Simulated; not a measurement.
The numbers below are computed, except where a source is named.
At II, configuration [Hg] 6p4. Code: a radial shooting solver on a logarithmic mesh with Libxc functionals. Model: scalar-relativistic Kohn-Sham, BLYP, spin-unpolarised, spherical densities, finite nucleus; Fermi nuclear charge, rms radius 5.5391 fm.

Radial electron density D(r) = 4 pi r^2 rho(r):

r (bohr),D(r) (e/bohr)
0.0005893,6.874
0.0007987,10.71
0.001082,16.47
0.001455,24.59
0.001972,36.26
0.002673,51.77
0.003623,70.81
0.00491,91.44
0.006601,109.1
0.008946,119.3
0.01212,117.6
0.01643,108.6
0.02227,108.0
0.03018,129.4
0.04058,157.8
0.05499,157.7
0.07453,131.8
0.101,136.8
0.1369,153.4
0.184,114.2
0.2494,90.11
0.338,105.8
0.4581,71.35
0.6209,35.76
0.8348,28.00
1.131,17.11
1.533,7.949
2.078,4.235
2.816,1.930
3.786,0.5379
5.132,0.06895
6.955,0.003131

D(r) has 4 maxima, at r = 0.00993, 0.0472, 0.132, 0.333 bohr, and minima at 0.0196, 0.0840, 0.236 bohr, inside which lie 1.87, 10.96, 30.01 electrons.

The calculation behind this took 0.2 s of wall time on one thread (processor not recorded).
